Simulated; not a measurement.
Molecule: NaOH, charge 0, multiplicity 3. This triplet is an excited state, a loosely bound complex of a Na atom and an OH radical; the ground state of NaOH is a closed-shell singlet. 
Geometry from a B3LYP-D3(BJ)/def2-TZVP optimisation:
```xyz
3

Na    -0.9453    -0.3741    -0.7251
O      1.1590     0.3483     0.8812
H      1.1264     1.3288     0.9262
```
Charge 0, spin multiplicity 3.

Question: Give the harmonic wavenumbers at B3LYP-D3(BJ)/def2-TZVP (finite differences of forces, unscaled).

Answer: 74, 232, 3580 cm⁻¹. Zero-point energy 5.6 kcal/mol.

Question: From these and the geometry, give the ideal-gas thermochemistry at 298.15 K and 1 atm (rigid rotor, harmonic oscillator).

Answer: Point group Cs, rotational symmetry number 1. Rotational constants 601.5, 6.779, 6.704 GHz. S(trans) 36.99, S(rot) 20.00, S(vib) 5.90, S(elec, spin only) 2.18, S 65.1 cal/(mol K). H(298) - H(0) 3.18 kcal/mol; G - E(el) -10.7 kcal/mol.
